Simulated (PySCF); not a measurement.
Job file and geometry (Å, from GFN2-xTB) of an NMR shielding run on `C/C(CBr)=C(/C)C(F)F`, C6H9BrF2, PySCF, GIAO PBE0/pcSseg-1 NMR shielding, non-relativistic, gas phase; density fitting, a coarse starting grid and PySCF grid level 2 are the driver's defaults:

```
{"job": {"kind": "nmr", "xc": "PBE0", "basis": "pcSseg-1"}, "charge": 0, "multiplicity": 1}
C     -1.400720     1.294672     0.408530
C     -0.639338     0.101971    -0.075108
C     -1.498041    -0.976107    -0.650830
Br    -1.902121    -2.353739     0.705508
C      0.689125    -0.048703    -0.005435
C      1.399992    -1.296954    -0.442946
C      1.571870     1.060808     0.507746
F      1.338563     1.347190     1.817065
F      1.361716     2.225328    -0.166184
H     -2.220997     0.963349     1.045862
H     -1.829517     1.828191    -0.440476
H     -0.785808     1.985644     0.972839
H     -1.021922    -1.506543    -1.472578
H     -2.466164    -0.589333    -0.962356
H      1.440508    -1.358489    -1.531457
H      2.419230    -1.311940    -0.066669
H      0.892332    -2.184171    -0.069277
H      2.642533     0.825143     0.414110
```

**Question.** What does the program print?

**Answer.** 
```
coarse grid: 71264 points
cycle   1  E = -3006.6946326821  dE = -1.388e-01  |g| = 9.759e-01  |ddm| = 3.923e+00
cycle   2  E = -3006.6374716977  dE =  5.716e-02  |g| = 1.030e+00  |ddm| = 1.094e+00
cycle   3  E = -3006.7886536728  dE = -1.512e-01  |g| = 2.069e-01  |ddm| = 7.104e-01
cycle   4  E = -3006.7942001921  dE = -5.547e-03  |g| = 6.279e-02  |ddm| = 1.581e-01
cycle   5  E = -3006.7949105191  dE = -7.103e-04  |g| = 2.241e-02  |ddm| = 7.074e-02
cycle   6  E = -3006.7950269876  dE = -1.165e-04  |g| = 5.197e-03  |ddm| = 2.169e-02
cycle   7  E = -3006.7950334075  dE = -6.420e-06  |g| = 1.027e-03  |ddm| = 6.203e-03
final grid: 151880 points
cycle   8  E = -3006.7950602276  dE =  2.043e-07  |g| = 1.456e-03  |ddm| = 3.545e-03
cycle   9  E = -3006.7950595181  dE =  7.095e-07  |g| = 2.232e-03  |ddm| = 4.271e-03
cycle  10  E = -3006.7950607794  dE = -1.261e-06  |g| = 2.433e-04  |ddm| = 2.457e-03
cycle  11  E = -3006.7950607936  dE = -1.421e-08  |g| = 4.882e-05  |ddm| = 2.625e-04
cycle  12  E = -3006.7950607940  dE = -4.693e-10  |g| = 8.678e-06  |ddm| = 4.191e-05
converged SCF energy = -3006.7950607940

GIAO shielding tensors (ppm)
atom      isotropic    diamagn.    paramagn.     s11        s22        s33       span
  0 C      165.067     246.576     -81.509    153.784    158.389    183.029     29.245
  1 C       35.795     259.712    -223.916    -73.803     24.444    156.744    230.547
  2 C      140.195     245.902    -105.707    115.380    147.367    157.839     42.459
  3 Br    2259.626    3123.107    -863.480   1518.909   2185.592   3074.378   1555.469
  4 C       47.264     264.013    -216.749    -57.213     57.015    141.991    199.204
  5 C      167.999     246.980     -78.981    158.699    159.877    185.422     26.723
  6 C       62.227     237.110    -174.883     55.407     62.871     68.402     12.995
  7 F      296.906     474.935    -178.028    196.315    330.204    364.200    167.885
  8 F      289.594     475.546    -185.951    193.274    322.685    352.825    159.551
  9 H       29.665      29.123       0.542     24.761     30.159     34.075      9.314
 10 H       29.914      29.036       0.878     26.177     27.236     36.328     10.151
 11 H       28.794      30.217      -1.423     22.958     29.431     33.992     11.034
 12 H       27.668      30.382      -2.714     23.144     26.133     33.728     10.584
 13 H       28.006      29.695      -1.689     22.279     26.775     34.964     12.685
 14 H       29.599      29.527       0.072     25.746     26.988     36.062     10.316
 15 H       30.141      29.756       0.385     25.747     28.758     35.918     10.170
 16 H       29.067      29.826      -0.759     22.956     30.116     34.127     11.170
 17 H       25.359      28.594      -3.235     22.907     24.643     28.527      5.620
```

Relativistic effects, spin–orbit coupling among them, are left out; they matter for Br and for the light atoms bonded to it.

Size and cost of the density-fitted run: 222 basis functions, 39 s wall time on 1 thread of an Arm Neoverse V2, shared host.
